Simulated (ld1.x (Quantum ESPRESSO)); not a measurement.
Plane-wave convergence, TM potential for Br

```
Element                 : bromine (Br)
Generator               : ld1.x (Quantum ESPRESSO) 7.5
Type                    : norm-conserving Troullier–Martins (Kleinman–Bylander form)
Functional              : PBE
Relativity              : scalar-relativistic
Frozen core             : [Ne]
Valence charge          : 25
Reference configuration : 3s2 3p6 3d10 4s2 4p4.5 (charge +0.5)
Partial waves           : 3p (bound): rc 0.85 bohr; 3d (bound): rc 1.00 bohr; 3s (bound): rc 0.65 bohr
Local potential         : the s channel
Core correction         : Bessel-smoothed model core, default radius (core density twice the valence density)
```

Occupied shells without a wave of their own: 4p, 4s. They enter only through the test configuration that unscreens the potential, and ld1.x also counts them in the model core charge.

The pseudo-atom Hamiltonian at the reference potential is diagonalised in spherical Bessel functions j_l(qr) that vanish at 20 bohr, with q² up to the cutoff. All-electron valence levels (Ry): 3p -13.1463, 4p -0.9189, 3d -5.2982, 3s -17.8931, 4s -1.8444.

How do the lowest levels (Ry) of each channel move with the cutoff, and are there ghosts?

| cutoff (Ry) | p #1 | p #2 | p #3 | d #1 | d #2 | s #1 | s #2 | f #1 | Σ f·Δε (mRy) |
| --- | --- | --- | --- | --- | --- | --- | --- | --- | --- |
| 8 | -2.7581 | -0.1754 | -0.0181 | -0.0769 | 0.0104 | -11.6615 | -0.8608 | 0.0395 | 132454.2 |
| 25 | -7.8643 | -0.4630 | -0.0560 | -0.3023 | -0.0138 | -16.3664 | -1.6305 | 0.0395 | 87319.8 |
| 50 | -11.5331 | -0.7419 | -0.0785 | -0.9981 | -0.0260 | -16.6414 | -1.7494 | 0.0395 | 56305.5 |
| 100 | -13.0720 | -0.9154 | -0.0908 | -3.0766 | -0.0389 | -17.5235 | -1.8301 | 0.0395 | 23580.8 |
| 180 | -13.1450 | -0.9308 | -0.0918 | -5.1465 | -0.0490 | -17.8409 | -1.8838 | 0.0395 | 1632.3 |
| 400 | -13.1463 | -0.9314 | -0.0919 | -5.2976 | -0.0498 | -17.8915 | -1.8884 | 0.0395 | 0.0 |

Result: no extra level below or beside the all-electron valence levels (p, d, s, f tested); 10 mRy is reached at over 300 Ry and 1 mRy at over 300 Ry.

The potential misses its own reference levels by up to 0.6 eV. ld1.x takes every shell without a wave as core, so the model core holds the 4p, 4s electrons as well and exchange and correlation see them twice. This cancels in the reference configuration, but the file is broken for other ones, and its errors say nothing about a proper core correction. Its largest configuration-test error is -1562 meV.

Cost: the calculation behind this took 1.5 s on one thread (processor not recorded).
